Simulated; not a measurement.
Correlation energies from several functionals, in hartree. Species: Yb [Xe] 4f14 6s2; Og [Rn] 5f14 6d10 7s2 7p6. Calculated with a radial shooting solver on a logarithmic mesh with Libxc functionals: non-relativistic Kohn-Sham, PBE, spin-polarised, spherical densities, point nucleus. Every spin shell is full or empty, so the densities are truly spherical. Functionals are evaluated on that one density, not self-consistently.

functional,Yb,Og
PW92,-7.1096,-12.886
Wigner,-3.7651,-6.4050
Chachiyo,-7.0276,-12.761
PBEsol,-4.6353,-8.7232
P86,-4.6532,-8.7845
AM05,-6.6764,-12.236
OP (B88),-3.6472,-6.4979
revTPSS,-4.1678,-7.9072
SCAN,-4.1972,-7.9069
r2SCAN,-4.2156,-7.9113
B95,-5.1153,-9.8547

Cost: of two timed runs behind this, the shorter took 0.29 s of wall time and the longer 0.34 s, on one thread (processor not recorded).
